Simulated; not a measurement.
Program: an electronic-structure code. Geometries: PBE0-D4/def2-TZVP. ΔE: electronic, gas phase. CCSD(T)/CBS adds triple-zeta CCSD(T) − MP2 to the extrapolated MP2 energy (def2 sets, frozen cores). This one scheme is used for every species. Functionals use def2-TZVPP. One conformer a species, not always the lowest.

Consider the formal exchange of groups at the Si–Si bond: `F[SiH](F)[Si](Cl)(Cl)Cl` + CH₄ → `C[SiH](F)F` + `Cl[SiH](Cl)Cl`.

`F[SiH](F)[Si](Cl)(Cl)Cl`:

Cartesian coordinates in Å:
```
F -0.511 0.313 -2.209
Si -0.710 0.726 -0.690
F -0.203 2.220 -0.519
Si 0.615 -0.671 0.645
Cl 0.396 -0.129 2.598
Cl -0.013 -2.597 0.420
Cl 2.577 -0.537 0.126
H -2.152 0.675 -0.370
```

CH₄:

Z-matrix (Å, degrees):
```
C
H 1 1.090
H 1 1.090 2 109.5
H 1 1.090 2 109.5 3 -120.0
H 1 1.090 2 109.5 3 120.0
```

`C[SiH](F)F`:

```xyz
8

C     0.068   -0.984   -0.065
Si   -0.014    0.848    0.079
F    -1.317    1.267    0.890
F    -0.144    1.498   -1.367
H    -0.820   -1.373   -0.568
H     0.133   -1.444    0.924
H     0.948   -1.284   -0.640
H     1.147    1.471    0.747
```

`Cl[SiH](Cl)Cl`:

Cartesian coordinates in Å:
```
Cl -0.547 -1.101 1.571
Si -0.006 -0.067 -0.089
Cl -1.263 1.505 -0.348
Cl 1.894 0.613 0.127
H -0.079 -0.950 -1.261
```

**Question.** Is it downhill or uphill in electronic energy at CCSD(T)/CBS, and by how much? (Estimate.)

**Answer.** The program gave: Downhill: ΔE = -28.1 kJ/mol.

**Question.** What do these levels give: PBE-D4, BLYP-D4, r2SCANh-D4, ωB97M-V, r2SCANh, MP2/def2-SVP? (An estimate is asked.)

**Answer.** The program gave: PBE-D4 -8.8, BLYP-D4 -9.0, r2SCANh-D4 -24.2, ωB97M-V -31.6, r2SCANh -26.5, MP2/def2-SVP -33.9 kJ/mol.

**Question.** What do rigid-rotor, harmonic-oscillator terms from PBE0-D4/def2-TZVP frequencies (298.15 K, 1 bar) make of the CCSD(T)/CBS value? (Estimate.)

**Answer.** The program gave: ΔZPE = -1.1 kJ/mol, ΔH = -34.2 kJ/mol, ΔS = 4 J/(mol·K), ΔG = -35.6 kJ/mol. Modes under 50 cm⁻¹ make the entropy rough.

Largest T1 diagnostic among the species: 0.011.

From PBE to PBE0 (25 % exact exchange), in def2-TZVPP and without D4, ΔE moves by −7.5 kJ/mol. In def2-TZVPP, CCSD(T) changes the Hartree–Fock value by +11.3 kJ/mol (the triples alone add +2.9 kJ/mol) and MP2 by +8.4 kJ/mol.

Wall-clock times of runs on species here (5 to 8 atoms): PBE-D4/def2-TZVPP single point (4 runs), 0.3 to 4.8 s each on 2 to 4 threads, plus one NVIDIA H100 GPU for one of the runs; PBE0-D4/def2-TZVPP single point (4 runs), 0.25 to 5.5 s each on 2 to 4 threads, plus one NVIDIA H100 GPU for one of the runs; wB97M-V/def2-TZVPP single point (4 runs), 0.9 to 10 s each on 2 to 4 threads, plus one NVIDIA H100 GPU for one of the runs; PBE0-D4/def2-TZVP vibrational analysis (4 runs), 1.7 s to 2.8 min each on 2 to 4 threads, plus one NVIDIA H100 GPU for one of the runs. They ran on AMD EPYC 7R13 or Arm Neoverse V2 (where recorded). Some hosts and some GPUs were shared, and the program was a development build.
